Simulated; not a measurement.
Results of a calculation; reference values are marked as such.
Task: The mendelevium ion Md12+, 89 electrons, occupied as [Hg] 5f6 6p3 (not the ground configuration). Level of theory: scalar-relativistic Kohn-Sham, PBEsol, spin-polarised, spherical densities, finite nucleus; open shells are filled with parallel spins first (spin-orbit coupling, left out, can overturn this in heavy ions); Fermi nuclear charge, rms radius 5.89 fm (estimated from 0.836 A^(1/3) + 0.57 fm) (a radial shooting solver on a logarithmic mesh with Libxc functionals). Some entries of the table are withheld. Estimate them.

orbital,occ.,eigenvalue (eV),<1/r> (bohr^-1)
1s up,1,-146391.2,146.7
1s down,1,-146391.0,146.7
2s up,1,-28589.27,34.65
2s down,1,-28589.07,34.65
2p up,3,-22922.30,27.26
2p down,3,-22922.04,27.26
3s up,1,-7596.318,12.64
3s down,1,-7594.896,12.64
3p up,3,-6055.871,10.60
3p down,3,-6054.354,10.60
3d up,5,-4906.439,9.711
3d down,5,-4905.194,9.712
4s up,1,-2200.223,5.545
4s down,1,-2199.153,5.544
4p up,3,-1698.555,4.742
4p down,3,-1697.576,4.742
4d up,5,-1260.618,4.276
4d down,5,-1259.527,4.277
4f up,7,-821.1403,3.939
4f down,7,-819.6320,3.939
5s up,1,-678.8865,2.586
5s down,1,-674.5845,2.595
5p up,3,-515.5694,2.203
5p down,3,-510.3997,2.211
5d up,5,-361.6627,(1)
5d down,5,-355.7274,(2)
6s up,1,-259.0876,1.238
6s down,1,-251.3888,1.238
5f up,6,-215.1086,(3)
5f down,0,-208.2684,(4)
6p up,3,-208.2616,(5)
6p down,0,-200.9364,(6)

Result: 
(1) 5d up <1/r> (bohr^-1): 1.884
(2) 5d down <1/r> (bohr^-1): 1.893
(3) 5f up <1/r> (bohr^-1): 1.496
(4) 5f down <1/r> (bohr^-1): 1.507
(5) 6p up <1/r> (bohr^-1): 1.055
(6) 6p down <1/r> (bohr^-1): 1.046

The calculation behind this took 0.3 s of wall time on one thread (processor not recorded).
